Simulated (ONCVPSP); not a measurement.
## Plane-wave convergence, ONCV potential for protactinium (Pa)

Pa, optimised norm-conserving Vanderbilt (ONCV), made with ONCVPSP 4.0.1 (LDA (Perdew-Zunger), scalar-relativistic). Core [Xe] 4f14 5d10, reference 5f3 6s2 6p6 7s2. Waves: 6s+7s: rc 2.10 bohr, ncon 4, nbas 8, qcut 4.8 1/bohr, 2 projectors; 6p: rc 2.80 bohr, ncon 4, nbas 8, qcut 3.9 1/bohr, 2 projectors, debl 1.9 Ha; d scattering state at 0.05 Ha: rc 2.60 bohr, ncon 5, nbas 9, qcut 4 1/bohr, 3 projectors, debl 3.6 Ha; 5f: rc 2.15 bohr, ncon 5, nbas 10, qcut 7.2 1/bohr, 2 projectors, debl 3.6 Ha. Local part: polynomial inside 1.95 bohr (lpopt 2, dvloc0 6 Ha). Core correction: Teter function, fcfact 4.25, rcfact 1.15.

Problem. For each optimised wave give the share of its norm inside rc, the residual kinetic energy above qcut (Ha) and the cutoffs (Ha) for errors of 10, 1, 0.1 and 0.01 mHa per electron.

Solution.

| wave | norm inside rc | residual KE | 10 mHa | 1 mHa | 0.1 mHa | 0.01 mHa |
| --- | --- | --- | --- | --- | --- | --- |
| 6s | 0.882 | 1.9e-04 | 7.8 | 10.0 | 16.4 | 39.7 |
| 7s | 0.048 | 8.1e-05 | 6.2 | 9.0 | 11.5 | 24.9 |
| 6p | 0.910 | 1.1e-05 | 3.3 | 4.4 | 5.3 | 7.9 |
| p projector 2 | 0.214 | 2.6e-04 | 3.6 | 4.3 | 14.5 | 33.0 |
| d projector 1 | 0.055 | 1.4e-05 | 2.0 | 3.3 | 4.5 | 9.2 |
| d projector 2 | 0.172 | 7.5e-03 | 7.5 | 14.5 | 45.4 | 53.2 |
| d projector 3 | 0.103 | 3.1e-01 | 13.0 | 18.6 | 34.3 | 52.0 |
| 5f | 0.731 | 2.7e-04 | 20.1 | 23.7 | 61.4 | not reached |
| f projector 2 | 0.172 | 3.5e-03 | 23.7 | 39.7 | 104.5 | 115.3 |

The occupied waves need 24 Ha and 61 Ha for 1 and 0.1 mHa. 4 of 4 tests not solved or not reliable.

Time and hardware: the ONCVPSP run behind this took 6.5 s on one thread (processor not recorded).
